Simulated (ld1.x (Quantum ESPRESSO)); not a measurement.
LDA (PZ) TM dataset for actinium (Ac), fully relativistic all-electron reference.

Input for ld1.x (Quantum ESPRESSO) 7.5:

```
&input
   title='Ac', zed=89., rel=2, dft='PZ', iswitch=3,
   config='[Rn] 5f0 6d1 7s1.5 7p0', rel_dist='average',
   nld=7, rlderiv=3.30, eminld=-5.0, emaxld=5.0, deld=0.02
 /
 &inputp
   pseudotype=2, tm=.true., lloc=0,
   nlcc=.true., new_core_ps=.true.,
   file_pseudopw='Ac.UPF', file_wfcaegen='ae.wfc', file_wfcncgen='nc.wfc', file_beta='beta', file_chi='chi'
 /
4
6P  2  1   6.00   0.00  2.60  2.60  0.0
6D  3  2   1.00   0.00  3.05  3.05  0.0
5F  4  3   0.00   0.00  1.40  1.40  0.0
6S  1  0   2.00   0.00  2.25  2.25  0.0
 &test
   configts(1)='5f0 6s2 6p6 6d1 7s1.5 7p0'
 /
```

Command:

```bash
ld1.x < Ac.in > Ac.out
```

Output (shortened: banner, matrices, multipoles, cross overlaps and the repeated all-electron block are left out):

```
[... start of the log left out ...]
      Wfc   6P  rcut= 2.615  Using Troullier-Martins method

      Wfc   6D  rcut= 3.038  Using Troullier-Martins method

      Wfc   6D  rcut= 3.038  Using Troullier-Martins method

      Wfc   5F  rcut= 1.400  Using Troullier-Martins method

      Wfc   5F  rcut= 1.400  Using Troullier-Martins method

       Warning: n=2, l=0 expected 1 nodes, found 0
       Setting wfc to zero for this iteration
       (This warning will only be printed once per wavefunction)

     ------------------- End of pseudopotential generation -------------------

     Computing logarithmic derivative in   3.29575

       Warning: n=2, l=1 expected 0 nodes, found 1
       Setting wfc to zero for this iteration
       (This warning will only be printed once per wavefunction)

       Warning: n=3, l=2 expected 0 nodes, found 1
       Setting wfc to zero for this iteration
       (This warning will only be printed once per wavefunction)

       Warning: n=1, l=0 expected 0 nodes, found 1
       Setting wfc to zero for this iteration
       (This warning will only be printed once per wavefunction)

 %%%%%%%%%%%%%%%%%%%%%%%%%%%%%%%%%%%%%%%%%%%%%%%%%%%%%%%%%%%%%%%%%%%%%%%%%%%%%%
     Error in routine run_pseudo (1):
     Errors in PS-KS equation
 %%%%%%%%%%%%%%%%%%%%%%%%%%%%%%%%%%%%%%%%%%%%%%%%%%%%%%%%%%%%%%%%%%%%%%%%%%%%%%

     stopping ...
```

The run stopped because the pseudo-atom solver did not find the valence states with the expected number of nodes, which is the usual sign of a ghost state.

The run took about 1 s on one core of a shared server CPU.
